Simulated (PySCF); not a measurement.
Species: TaCp(OMe)4, C9H17O4Ta (singlet state).
Bonds: Ta1–C2, Ta1–C3, Ta1–C4, Ta1–C5, Ta1–C6, Ta1–O12, Ta1–O17, Ta1–O22, Ta1–O27, C2–C3, C2–C6, C3–C4, C4–C5, C5–C6, O12–C13, O17–C18, O22–C23, O27–C28. Hydrogens: H7 on C2; H8 on C3; H9 on C4; H10 on C5; H11 on C6; H14, H15, H16 on C13; H19, H20, H21 on C18; H24, H25, H26 on C23; H29, H30, H31 on C28.

Level of theory: PySCF 2.14.0, PBE0-D3(BJ)/def2-SVP geometry optimisation, gas phase, def2 core potentials past Kr.

Question: How far are the bound atoms from Ta1?

Answer: 9 atoms: O12 1.936 Å, O27 1.939 Å, O17 1.940 Å, O22 1.944 Å, C6 2.467 Å, C2 2.472 Å, C5 2.482 Å, C3 2.495 Å, C4 2.501 Å. The nearest atom not counted as bound is C23, at 3.08 Å.

Question: List the angles at Ta1, the widest 15.

Answer: 
| angle | degrees | distance of the outer atoms (Å) |
| --- | --- | --- |
| O12–Ta1–O22 | 140.5 | 3.65 |
| C4–Ta1–O12 | 138.9 | 4.16 |
| O17–Ta1–O27 | 138.7 | 3.63 |
| C5–Ta1–O27 | 137.9 | 4.13 |
| C3–Ta1–O17 | 136.8 | 4.13 |
| C6–Ta1–O22 | 133.2 | 4.05 |
| C2–Ta1–O22 | 129.2 | 4.00 |
| C2–Ta1–O17 | 128.6 | 3.98 |
| C6–Ta1–O27 | 122.2 | 3.87 |
| C3–Ta1–O12 | 119.4 | 3.84 |
| C5–Ta1–O12 | 113.4 | 3.70 |
| C4–Ta1–O27 | 109.7 | 3.65 |
| C4–Ta1–O17 | 105.7 | 3.56 |
| C5–Ta1–O22 | 100.8 | 3.43 |
| C3–Ta1–O22 | 96.1 | 3.32 |

Question: Describe the arrangement about Ta1 in numbers.

Answer: Angles from 32.9° to 140.5°. Some of the bound atoms are bonded to each other. The Ta–C distances aren't all alike: 2.467 to 2.501 Å.

Question: What are the other bond lengths?

Answer: C2–C3 and 4 like bonds 1.416 Å; O12–C13 and 3 like bonds 1.384 Å. (A selection.)

Question: Give some angles away from the centre.

Answer: Ta1–C2–C3 74.3°, C3–C2–C6 108.0°, Ta1–O12–C13 139.2°, Ta1–O17–C18 136.9°, Ta1–O22–C23 134.5°, Ta1–O27–C28 136.4°.

Question: What are the rotational constants (commonest isotopes, rigid rotor)?

Answer: A = 611.0, B = 606.2, C = 570.4 MHz: an asymmetric top.

Point group: C1 (no symmetry element, even within 0.4 Å). Charge 0, singlet. No frequency check.

Time and hardware: the PBE0-D3(BJ)/def2-SVP geometry optimisation behind this (31 atoms in its input) took 8.8 min (wall time) on 2 threads of Intel Xeon 6975P-C, with a peak memory of 2.7 GiB. The host was shared with other jobs.
